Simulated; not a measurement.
Results of a calculation; reference values are marked as such.
At2+, configuration [Hg] 6p3 (the NIST ground configuration). Code: a radial shooting solver on a logarithmic mesh with Libxc functionals. Model: Dirac Kohn-Sham, PBE, spin-unpolarised, spherical densities, point nucleus; open shells fill j = l - 1/2 first.

Unscreened Slater integrals over Kohn-Sham orbitals (cm^-1). Large and small components are both included. Empty in this configuration: 7s1/2.

F0(6p3/2,6p3/2): 80912
F2(6p3/2,6p3/2): 44277
F0(6p3/2,6p1/2): 85040
G2(6p3/2,6p1/2): 44861
F0(6p3/2,6s1/2): 89813
G1(6p3/2,6s1/2): 53477
F0(6p3/2,5d5/2): 99363
F2(6p3/2,5d5/2): 31435
G1(6p3/2,5d5/2): 10605
G3(6p3/2,5d5/2): 9541.3
F0(6p3/2,7s1/2): 53621
G1(6p3/2,7s1/2): 7624.6
F0(6p1/2,6p1/2): 90179
F0(6p1/2,6s1/2): 96299
G1(6p1/2,6s1/2): 65017
F0(6p1/2,5d5/2): 109180
G3(6p1/2,5d5/2): 14264
F0(6p1/2,7s1/2): 54573
G1(6p1/2,7s1/2): 5259.1
F0(6s1/2,6s1/2): 104310
F0(6s1/2,5d5/2): 122860
G2(6s1/2,5d5/2): 24975
F0(6s1/2,7s1/2): 55698
G0(6s1/2,7s1/2): 2991.5
F0(5d5/2,5d5/2): 174190
F2(5d5/2,5d5/2): 91743
F4(5d5/2,5d5/2): 61733
F0(5d5/2,7s1/2): 58554
G2(5d5/2,7s1/2): 2945.0
F0(7s1/2,7s1/2): 45021

The calculation behind this took 0.27 s of wall time on one thread of Arm Neoverse N1. The host was shared with other jobs.
